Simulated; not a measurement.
All values below come from B3LYP-D3(BJ)/def2-TZVP. In this run the bonds changed from the drawn structure B=CB. No frequencies were computed at this level; a stability line speaks of the orbitals, not of the geometry.

Input:
```yaml
crystal:
  periodic: [false, false, false]
  atoms:
    - { symbol: B, position_ang: [1.356144, -0.324019, 0.140577] }
    - { symbol: C, position_ang: [0.316218, 0.59294, 0.179639] }
    - { symbol: B, position_ang: [-1.014718, -0.080188, -0.176162] }
    - { symbol: H, position_ang: [2.121453, -1.17555, 0.073404] }
    - { symbol: H, position_ang: [0.29123, 1.644926, 0.406836] }
    - { symbol: H, position_ang: [-1.077164, -1.22203, -0.437686] }
    - { symbol: H, position_ang: [-1.993162, 0.56392, -0.186609] }
basis:
  gaussian: { orbitals: def2-tzvp }
hamiltonian:
  xc: b3lyp
  dispersion: d3bj
relax:
  max_steps: 150
```

Output:

```
Functional definition: B3LYP
694 factors; their error is unknown
mean field evaluation 1: about -2445.5768 eV, gradient 5.9e1 eV
mean field evaluation 2: about -2424.0081 eV, gradient 9.7e1 eV
mean field evaluation 4: about -2453.7841 eV, gradient 9.0e0 eV
mean field evaluation 8: about -2454.0275 eV, gradient 2.6e-1 eV
mean field -2454.02763973 eV, -90.1838523603 hartree, gradient 2.9e-5 eV, S^2 0.000000; 0 other end points of the search recorded, 0 dependent functions left out
reference -2454.02787968 eV, -90.1838611782 hartree; 10, 10 occupied and 107, 107 virtual orbitals, 694 factors
relax step   1: F+E_penalty+E_count = -2454.21082270 eV  Δ(F+E_penalty+E_count) = +0.000e0 eV  max|allowed force component| = 1.164e0 eV/Å  Δτ_max = 0.0000 Å  (26 SCF iters, accepted)
these checks for a lower state are left out or cut short: starts, cluster_reference, orbital_swaps, neighbouring_geometries, increment
694 factors; their error is unknown
mean field evaluation 16: about -2454.0704 eV, gradient 2.5e0 eV
mean field -2454.08393110 eV, -90.1859210301 hartree, gradient 2.6e-5 eV, S^2 0.000000; 0 other end points of the search recorded, 0 dependent functions left out
reference -2454.08417071 eV, -90.1859298354 hartree; 10, 10 occupied and 107, 107 virtual orbitals, 694 factors
relax step   2: F+E_penalty+E_count = -2454.26763969 eV  Δ(F+E_penalty+E_count) = -5.682e-2 eV  max|allowed force component| = 5.552e-1 eV/Å  Δτ_max = 0.0485 Å  (30 SCF iters, accepted)
these checks for a lower state are left out or cut short: starts, cluster_reference, orbital_swaps, neighbouring_geometries, increment
694 factors; their error is unknown
mean field -2454.18980512 eV, -90.1898118286 hartree, gradient 2.7e-5 eV, S^2 0.000000; 0 other end points of the search recorded, 0 dependent functions left out
reference -2454.19004253 eV, -90.1898205530 hartree; 10, 10 occupied and 107, 107 virtual orbitals, 694 factors
relax step   3: F+E_penalty+E_count = -2454.37282606 eV  Δ(F+E_penalty+E_count) = -1.052e-1 eV  max|allowed force component| = 6.755e-1 eV/Å  Δτ_max = 0.1963 Å  (36 SCF iters, accepted)
these checks for a lower state are left out or cut short: starts, cluster_reference, orbital_swaps, neighbouring_geometries, increment
694 factors; their error is unknown
mean field evaluation 32: about -2454.3303 eV, gradient 3.3e-1 eV
mean field -2454.32265705 eV, -90.1946940469 hartree, gradient 5.0e-6 eV, S^2 0.000000; 0 other end points of the search recorded, 0 dependent functions left out
reference -2454.32289336 eV, -90.1947027312 hartree; 10, 10 occupied and 107, 107 virtual orbitals, 694 factors
relax step   4: F+E_penalty+E_count = -2454.49617247 eV  Δ(F+E_penalty+E_count) = -1.233e-1 eV  max|allowed force component| = 5.491e-1 eV/Å  Δτ_max = 0.1951 Å  (37 SCF iters, accepted)
these checks for a lower state are left out or cut short: starts, cluster_reference, orbital_swaps, neighbouring_geometries, increment
694 factors; their error is unknown
mean field -2454.48378782 eV, -90.2006154936 hartree, gradient 6.0e-6 eV, S^2 0.000000; 0 other end points of the search recorded, 0 dependent functions left out
reference -2454.48402364 eV, -90.2006241598 hartree; 10, 10 occupied and 107, 107 virtual orbitals, 694 factors
relax step   5: F+E_penalty+E_count = -2454.65344816 eV  Δ(F+E_penalty+E_count) = -1.573e-1 eV  max|allowed force component| = 7.544e-1 eV/Å  Δτ_max = 0.1954 Å  (37 SCF iters, accepted)
these checks for a lower state are left out or cut short: starts, cluster_reference, orbital_swaps, neighbouring_geometries, increment
694 factors; their error is unknown
mean field -2454.61228838 eV, -90.2053378019 hartree, gradient 6.1e-6 eV, S^2 0.000000; 0 other end points of the search recorded, 0 dependent functions left out
reference -2454.61252318 eV, -90.2053464306 hartree; 10, 10 occupied and 107, 107 virtual orbitals, 694 factors
relax step   6: F+E_penalty+E_count = -2454.78186976 eV  Δ(F+E_penalty+E_count) = -1.284e-1 eV  max|allowed force component| = 2.043e0 eV/Å  Δτ_max = 0.1889 Å  (36 SCF iters, accepted)
these checks for a lower state are left out or cut short: starts, cluster_reference, orbital_swaps, neighbouring_geometries, increment
694 factors; their error is unknown
mean field -2454.74290556 eV, -90.2101378949 hartree, gradient 1.1e-5 eV, S^2 0.000000; 0 other end points of the search recorded, 0 dependent functions left out
reference -2454.74313832 eV, -90.2101464484 hartree; 10, 10 occupied and 107, 107 virtual orbitals, 694 factors
relax step   7: F+E_penalty+E_count = -2454.90955264 eV  Δ(F+E_penalty+E_count) = -1.277e-1 eV  max|allowed force component| = 1.041e0 eV/Å  Δτ_max = 0.1423 Å  (30 SCF iters, accepted)
these checks for a lower state are left out or cut short: starts, cluster_reference, orbital_swaps, neighbouring_geometries, increment
694 factors; their error is unknown
mean field evaluation 64: about -2454.7701 eV, gradient 3.0e-1 eV
mean field -2454.77028404 eV, -90.2111440353 hartree, gradient 7.4e-6 eV, S^2 0.000000; 0 other end points of the search recorded, 0 dependent functions left out
reference -2454.77051646 eV, -90.2111525767 hartree; 10, 10 occupied and 107, 107 virtual orbitals, 694 factors
relax step   8: F+E_penalty+E_count = -2454.93891807 eV  Δ(F+E_penalty+E_count) = -2.937e-2 eV  max|allowed force component| = 8.731e-1 eV/Å  Δτ_max = 0.0593 Å  (31 SCF iters, accepted)
these checks for a lower state are left out or cut short: starts, cluster_reference, orbital_swaps, neighbouring_geometries, increment
694 factors; their error is unknown
mean field -2454.78460456 eV, -90.2116703048 hartree, gradient 7.3e-6 eV, S^2 0.000000; 0 other end points of the search recorded, 0 dependent functions left out
reference -2454.78483781 eV, -90.2116788767 hartree; 10, 10 occupied and 107, 107 virtual orbitals, 694 factors
relax step   9: F+E_penalty+E_count = -2454.95276060 eV  Δ(F+E_penalty+E_count) = -1.384e-2 eV  max|allowed force component| = 1.053e-1 eV/Å  Δτ_max = 0.0430 Å  (32 SCF iters, accepted)
these checks for a lower state are left out or cut short: starts, cluster_reference, orbital_swaps, neighbouring_geometries, increment
694 factors; their error is unknown
mean field -2454.78570467 eV, -90.2117107331 hartree, gradient 7.3e-6 eV, S^2 0.000000; 0 other end points of the search recorded, 0 dependent functions left out
reference -2454.78593776 eV, -90.2117192989 hartree; 10, 10 occupied and 107, 107 virtual orbitals, 694 factors
relax step  10: F+E_penalty+E_count = -2454.95403546 eV  Δ(F+E_penalty+E_count) = -1.275e-3 eV  max|allowed force component| = 4.504e-2 eV/Å  Δτ_max = 0.0140 Å  (32 SCF iters, accepted)
these checks for a lower state are left out or cut short: starts, cluster_reference, orbital_swaps, neighbouring_geometries, increment
694 factors; their error is unknown
mean field -2454.78576257 eV, -90.2117128609 hartree, gradient 7.3e-6 eV, S^2 0.000000; 0 other end points of the search recorded, 0 dependent functions left out
reference -2454.78599565 eV, -90.2117214264 hartree; 10, 10 occupied and 107, 107 virtual orbitals, 694 factors
relax step  11: F+E_penalty+E_count = -2454.95408340 eV  Δ(F+E_penalty+E_count) = -4.794e-5 eV  max|allowed force component| = 5.850e-3 eV/Å  Δτ_max = 0.0032 Å  (32 SCF iters, accepted)
694 factors; their error is unknown
mean field evaluation 96: about -2454.7858 eV, gradient 7.3e-6 eV
mean field -2454.78576257 eV, -90.2117128609 hartree, gradient 7.3e-6 eV, S^2 0.000000; 1 other end points of the search recorded, 0 dependent functions left out
reference -2454.78599565 eV, -90.2117214264 hartree; 10, 10 occupied and 107, 107 virtual orbitals, 694 factors
Total energy: -2454.95431648 eV, -90.2179071029 hartree
Atom 0 at     0.741849    -0.475483     0.011238 Å, force    -0.001164    -0.000385     0.001030 eV/Å
Atom 1 at     0.298616     0.867029     0.236605 Å, force    -0.000964     0.004028     0.000912 eV/Å
Atom 2 at    -0.866998     0.111862    -0.110939 Å, force     0.003430    -0.001715     0.001430 eV/Å
Atom 3 at     1.602175    -1.282812    -0.031174 Å, force     0.003030    -0.002985    -0.000833 eV/Å
Atom 4 at     0.636067     1.848116     0.504850 Å, force     0.000313    -0.001821    -0.001063 eV/Å
Atom 5 at    -0.382662    -1.111390    -0.303604 Å, force     0.001205     0.002782     0.000055 eV/Å
Atom 6 at    -2.029046     0.042676    -0.306977 Å, force    -0.005850     0.000096    -0.001531 eV/Å
Dipole moment:    -0.031676    -0.091651    -0.025013 e Å
```

Cost: very roughly 22 core-seconds.
